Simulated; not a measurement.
All-electron atom: Ga in [Ar] 3d10 4s1 4p2 (not the ground configuration).

All-electron calculation, Dirac Kohn-Sham, PBE, spin-unpolarised, spherical densities, point nucleus; open shells fill j = l - 1/2 first. Program: a radial shooting solver on a logarithmic mesh with Libxc functionals.

Energy parts (eV):
| part | energy |
|---|---|
| total | -52893.085 |
| kinetic | 53943.771 |
| electron-nucleus | -127576.505 |
| Hartree | 22793.593 |
| exchange-correlation | -2053.945 |

Orbitals (lengths in bohr, moments of r in powers of bohr):
| orbital | occ. | eigenvalue (eV) | <r^4> |
|---|---|---|---|
| 1s1/2 | 2 | -10228.87 | 0.00002599 |
| 2s1/2 | 2 | -1263.566 | 0.005432 |
| 2p1/2 | 2 | -1118.716 | 0.003844 |
| 2p3/2 | 4 | -1091.061 | 0.004088 |
| 3s1/2 | 2 | -149.8832 | 0.3910 |
| 3p1/2 | 2 | -103.0748 | 0.4984 |
| 3p3/2 | 4 | -99.4501 | 0.5315 |
| 3d3/2 | 4 | -21.1796 | 1.899 |
| 3d5/2 | 6 | -20.7166 | 1.968 |
| 4s1/2 | 1 | -9.9599 | 64.35 |
| 4p1/2 | 2 | -3.3775 | 286.6 |
| 4p3/2 | 0 | -3.2452 | 308.8 |

The highest occupied level is 4p1/2 at -3.377 eV. Summed over all electrons, <r^2> = 43.59 bohr^2, which gives a Langevin (diamagnetic) susceptibility term of -34.5 x 10^-6 cm^3/mol. The density falls to 0.001 e/bohr^3 at r = 4.61 bohr.

Cost: the calculation behind this took 0.18 s (wall time) on one thread (processor not recorded).
